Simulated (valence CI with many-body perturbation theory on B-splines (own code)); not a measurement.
## E1 transitions of Fl XCIX

Calculated by relativistic CI+MBPT: six valence electrons over a frozen Dirac-Fock core [Ne], a basis of 9 s, 9 p, 8 d, 6 f, 3 g, 1 h functions for each j, with the one-electron correlation potential Σ1 (screened to all orders), the two-electron term Σ2, the three-electron term Σ3, Breit, model QED; selected single and double excitations, second order for the rest, scaled by the run's own slope (own B-spline code, finite nucleus).

The last digits are not significant, and no measured levels were compared; by estimate large intervals hold to a few tenths of a per cent, small ones and those within an open d or f shell to about a per cent. Among the levels kept, up to 1800 cm⁻¹ of a level comes from second order outside the variational space, and about a tenth of that is noise between levels of different J, which matters for small intervals. The start configuration was taken from a lighter ion of the sequence.

Lines 1 to 50 of 194 in falling wavelength, among levels below 33921 × 10³ cm⁻¹, chosen from the strongest by gf and those to the six lowest levels. Wavelengths and rates use the calculated energies. Electric multipoles are in the length gauge with retardation, E1 and E2 with the static RPA response of the core. Weak lines are less certain than strong ones. Lines between different terms over intervals too small for the method are left out, as are lines whose strength nearly cancels. The highest levels of a list are the least certain.

Levels are named by their leading jj configuration (3d3/2^4 stands for four electrons in 3d with j = 3/2), which in mixed levels can hold well under half, so a name can repeat and another be missing. Letters in brackets count levels of one name in rising energy.

```tsv
λ vac (Å)	Upper	Lower	A (s⁻¹)	S (a.u.)
56.81	(3s 3p1/2^2 3p3/2^2 3d3/2) J=2 [a]	(3s^2 3p1/2 3p3/2^2 3d3/2) J=1 [d]	7.53e+08	3.41e-04
48.46	(3s 3p1/2^2 3p3/2^2 3d3/2) J=2 [a]	(3s^2 3p1/2 3p3/2^2 3d3/2) J=2 [c]	1.53e+09	4.29e-04
46.71	(3s 3p1/2^2 3p3/2^2 3d3/2) J=1 [b]	(3s^2 3p1/2 3p3/2^2 3d3/2) J=1 [d]	2.61e+09	3.94e-04
45.46	(3s 3p1/2^2 3p3/2^2 3d3/2) J=3 [a]	(3s^2 3p1/2 3p3/2^2 3d3/2) J=2 [c]	7.98e+09	2.59e-03
42.75	(3s 3p1/2^2 3p3/2^2 3d3/2) J=1 [b]	(3s^2 3p1/2 3p3/2^2 3d3/2) J=1 [c]	3.15e+09	3.64e-04
42.49	(3s 3p1/2^2 3p3/2^2 3d3/2) J=3 [a]	(3s^2 3p1/2 3p3/2^2 3d3/2) J=3 [b]	2.02e+09	5.34e-04
41.72	(3s 3p1/2^2 3p3/2^2 3d3/2) J=4	(3s^2 3p1/2 3p3/2^2 3d3/2) J=3 [b]	2.11e+10	6.81e-03
41.54	(3s 3p1/2^2 3p3/2^2 3d3/2) J=2 [b]	(3s^2 3p1/2 3p3/2^2 3d3/2) J=1 [d]	7.72e+09	1.37e-03
40.92	(3s 3p1/2^2 3p3/2^2 3d3/2) J=1 [b]	(3s^2 3p1/2 3p3/2^2 3d3/2) J=2 [c]	2.77e+09	2.81e-04
40.02	(3s 3p1/2^2 3p3/2^2 3d3/2) J=0	(3s^2 3p1/2 3p3/2^2 3d3/2) J=1 [c]	1.13e+10	3.58e-04
38.62	(3s 3p1/2^2 3p3/2^2 3d3/2) J=3 [a]	(3s^2 3p1/2 3p3/2^2 3d3/2) J=2 [b]	1.15e+09	2.29e-04
38.46	(3s 3p1/2^2 3p3/2^2 3d3/2) J=3 [b]	(3s^2 3p1/2 3p3/2^2 3d3/2) J=2 [c]	1.66e+09	3.26e-04
38.38	(3s 3p1/2^2 3p3/2^2 3d3/2) J=2 [b]	(3s^2 3p1/2 3p3/2^2 3d3/2) J=1 [c]	1.88e+10	2.62e-03
37.80	(3s^2 3p1/2 3p3/2 3d3/2^2) J=2 [a]	(3s^2 3p1/2 3p3/2^2 3d3/2) J=3 [b]	2.64e+09	3.52e-04
36.90	(3s 3p1/2^2 3p3/2^2 3d3/2) J=2 [b]	(3s^2 3p1/2 3p3/2^2 3d3/2) J=2 [c]	8.37e+09	1.04e-03
36.89	(3s 3p1/2^2 3p3/2^2 3d3/2) J=2 [c]	(3s^2 3p1/2 3p3/2^2 3d3/2) J=1 [d]	1.66e+10	2.06e-03
36.32	(3s 3p1/2^2 3p3/2^2 3d3/2) J=3 [b]	(3s^2 3p1/2 3p3/2^2 3d3/2) J=3 [b]	9.64e+09	1.59e-03
36.30	(3s 3p1/2^2 3p3/2^2 3d3/2) J=2 [a]	(3s^2 3p1/2 3p3/2^2 3d3/2) J=3 [a]	7.31e+09	8.62e-04
35.94	(3s 3p1/2^2 3p3/2^3) J=2	(3s^2 3p1/2 3p3/2^3) J=2	3.00e+10	3.43e-03
35.82	(3s 3p1/2^2 3p3/2^2 3d3/2) J=1 [a]	(3s^2 3p1/2 3p3/2^2 3d3/2) J=1 [b]	2.38e+10	1.62e-03
35.38	(3s 3p1/2^2 3p3/2^2 3d3/2) J=3 [a]	(3s^2 3p1/2 3p3/2^2 3d3/2) J=4	5.80e+09	8.88e-04
35.30	(3s 3p1/2^2 3p3/2^2 3d3/2) J=1 [b]	(3s^2 3p1/2 3p3/2^2 3d3/2) J=2 [b]	4.81e+09	3.13e-04
35.16	(3s 3p1/2^2 3p3/2^2 3d3/2) J=2 [a]	(3s^2 3p1/2 3p3/2^2 3d3/2) J=2 [a]	3.71e+10	3.98e-03
35.12	(3s^2 3p1/2 3p3/2 3d3/2^2) J=3	(3s^2 3p1/2 3p3/2^2 3d3/2) J=2 [c]	3.24e+09	4.85e-04
35.02	(3s 3p1/2^2 3p3/2^2 3d3/2) J=1 [d]	(3s^2 3p1/2 3p3/2^2 3d3/2) J=1 [c]	2.41e+10	1.53e-03
34.88	(3s 3p1/2^2 3p3/2^2 3d3/2) J=1 [a]	(3s^2 3p1/2 3p3/2^2 3d3/2) J=0	1.67e+10	1.05e-03
34.85	(3s 3p1/2^2 3p3/2^2 3d3/2) J=4	(3s^2 3p1/2 3p3/2^2 3d3/2) J=4	3.72e+10	7.00e-03
34.71	(3s^2 3p1/2 3p3/2 3d3/2^2) J=2 [a]	(3s^2 3p1/2 3p3/2^2 3d3/2) J=2 [b]	8.52e+09	8.79e-04
34.65	(3s 3p1/2^2 3p3/2^3) J=2	(3s^2 3p1/2 3p3/2^3) J=1	5.07e+10	5.20e-03
34.58	(3s 3p1/2^2 3p3/2^2 3d3/2) J=3 [a]	(3s^2 3p1/2 3p3/2^2 3d3/2) J=3 [a]	4.10e+10	5.86e-03
34.57	(3s 3p1/2^2 3p3/2^2 3d3/2) J=1 [a]	(3s^2 3p1/2 3p3/2^2 3d3/2) J=2 [a]	1.98e+10	1.21e-03
34.08	(3s 3p1/2^2 3p3/2^2 3d3/2) J=4	(3s^2 3p1/2 3p3/2^2 3d3/2) J=3 [a]	2.01e+10	3.54e-03
33.79	(3s^2 3p1/2 3p3/2^2 3d3/2) J=1 [a]	(3s^2 3p1/2 3p3/2^3) J=2	3.00e+10	1.71e-03
33.78	(3s 3p1/2^2 3p3/2^2 3d3/2) J=1 [d]	(3s^2 3p1/2 3p3/2^2 3d3/2) J=2 [c]	1.38e+10	7.85e-04
33.71	(3s 3p1/2^2 3p3/2^2 3d3/2) J=2 [a]	(3s^2 3p1/2 3p3/2^2 3d3/2) J=1 [a]	4.61e+10	4.36e-03
33.55	(3s 3p1/2^2 3p3/2^2 3d3/2) J=3 [a]	(3s^2 3p1/2 3p3/2^2 3d3/2) J=2 [a]	3.14e+10	4.09e-03
33.47	(3s 3p1/2^2 3p3/2^2 3d3/2) J=1 [c]	(3s^2 3p1/2 3p3/2^2 3d3/2) J=2 [b]	9.27e+10	5.15e-03
33.45	(3s 3p1/2^2 3p3/2^2 3d3/2) J=3 [b]	(3s^2 3p1/2 3p3/2^2 3d3/2) J=2 [b]	5.24e+09	6.78e-04
33.37	(3s^2 3p1/2 3p3/2 3d3/2^2) J=4	(3s^2 3p1/2 3p3/2^2 3d3/2) J=3 [b]	1.14e+10	1.88e-03
33.32	(3s^2 3p1/2 3p3/2 3d3/2^2) J=3	(3s^2 3p1/2 3p3/2^2 3d3/2) J=3 [b]	2.33e+10	2.98e-03
33.18	(3s 3p1/2^2 3p3/2^2 3d3/2) J=2 [c]	(3s^2 3p1/2 3p3/2^2 3d3/2) J=2 [c]	3.12e+10	2.82e-03
33.17	(3s 3p1/2^2 3p3/2^2 3d3/2) J=1 [a]	(3s^2 3p1/2 3p3/2^2 3d3/2) J=1 [a]	1.32e+10	7.14e-04
32.65	(3s^2 3p1/2 3p3/2^2 3d3/2) J=1 [a]	(3s^2 3p1/2 3p3/2^3) J=1	2.45e+10	1.26e-03
32.45	(3s^2 3p1/2 3p3/2^2 3d3/2) J=2 [a]	(3s^2 3p1/2 3p3/2^3) J=2	1.58e+10	1.33e-03
32.26	(3s 3p1/2^2 3p3/2^2 3d3/2) J=2 [b]	(3s^2 3p1/2 3p3/2^2 3d3/2) J=2 [b]	6.24e+10	5.17e-03
32.01	(3s 3p1/2^2 3p3/2^2 3d3/2) J=1 [b]	(3s^2 3p1/2 3p3/2^2 3d3/2) J=1 [b]	3.07e+10	1.49e-03
31.57	(3s 3p1/2^2 3p3/2^2 3d3/2) J=2 [c]	(3s^2 3p1/2 3p3/2^2 3d3/2) J=3 [b]	1.91e+10	1.48e-03
31.54	(3s^2 3p1/2 3p3/2^2 3d3/2) J=3 [a]	(3s^2 3p1/2 3p3/2^3) J=2	1.42e+10	1.54e-03
31.52	(3s^2 3p1/2 3p3/2 3d3/2^2) J=2 [a]	(3s^2 3p1/2 3p3/2^2 3d3/2) J=1 [b]	9.16e+09	7.08e-04
31.42	(3s^2 3p1/2 3p3/2^2 3d3/2) J=1 [b]	(3s^2 3p1/2 3p3/2^3) J=2	1.26e+11	5.77e-03
```

Time and hardware: the calculation behind this took 6.6 min of wall time on one thread of Intel Xeon at 2.3 GHz. The host was shared with other jobs.
